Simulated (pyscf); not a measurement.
Structures and frequencies: ωB97X-D3(BJ)/def2-SVP in PySCF.

### Question
Estimate the classical barrier height and the reaction energy of H₃C–CH₂–O–La(OH)–OH → HO–CH₂–CH₂–La(OH)–OH at ωB97M-D3(BJ)/def2-TZVP. The step runs on the singlet surface, breaks La–O, C–H and forms C–La, H–O; take the reactant's lowest minimum found as zero.

### Answer
ΔE‡ = 61.0 kcal/mol, ΔE = +29.4 kcal/mol. Zero-point energy shifts the barrier by -3.1 kcal/mol. The reactant structure keeps one small imaginary mode (25i cm⁻¹), so it is not quite a true minimum. It is a concerted two-bond exchange, with an imaginary mode of 1648i cm⁻¹. What is counted as broken (La–O) persists as a longer contact within the product molecule; opening that ring is a step of its own. At the saddle there is also a short H–La contact that neither side keeps. HO–CH₂–CH₂–La(OH)–OH is closed into a ring by a dative La–O contact, which also holds the carbon next to that oxygen near La. This is the saddle that the search found; another between the same sides may lie lower. Elements past Kr carry the def2 core potentials, without spin-orbit coupling.
